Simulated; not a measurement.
C7H14O can be A, `C[C@@H]1CCC[C@@H](O)C1`, or B, `C[C@H]1CC[C@@H](O)CC1`.

Gas-phase electronic energies from the program, PBE0-D4/def2-TZVP geometries. CCSD(T)/CBS adds triple-zeta CCSD(T) − MP2 to the extrapolated MP2 energy (def2 sets, frozen cores). Functionals use def2-TZVPP. B3LYP here is the variant with VWN-RPA as its local correlation; programs differ in this. Each species was taken in one conformer, which may not be the lowest.

(1) Which is lower in electronic energy at CCSD(T)/CBS, and by how much? (Best estimate.)

(2) Give E(B) − E(A) in kcal/mol with CCSD(T)/def2-TZVPP, LDA (SPW92), B3LYP-D4, HF/def2-TZVPP, PBE0-D4, r2SCAN-D4, B3LYP. (Estimate.)

Largest T1 diagnostic: 0.010.

Results:

(1) The program gave: B, by 0.1 kcal/mol. So small a gap doesn't settle the order.

(2) Computed: CCSD(T)/def2-TZVPP -0.1, LDA (SPW92) -0.1, B3LYP-D4 -0.1, HF/def2-TZVPP -0.1, PBE0-D4 -0.1, r2SCAN-D4 -0.1, B3LYP -0.1. None reverses the order clearly.

Leaving LDA and LC-ωPBE aside and taking each functional with its dispersion term where it has one, the values, not all of them listed here, spread over 0.0 kcal/mol, from ωB97M-V to BLYP-D4.

Wall times of runs on species here (22 atoms): PBE0-D4/def2-TZVPP single point (2 runs), 2.4 s each; CCSD(T)/def2-TZVPP single point (2 runs), 25 to 39 s each. They ran on one NVIDIA H100 GPU, with 2 threads of AMD EPYC 7R13. The hosts and some GPUs were shared, so the times are rough. The program was a development build.
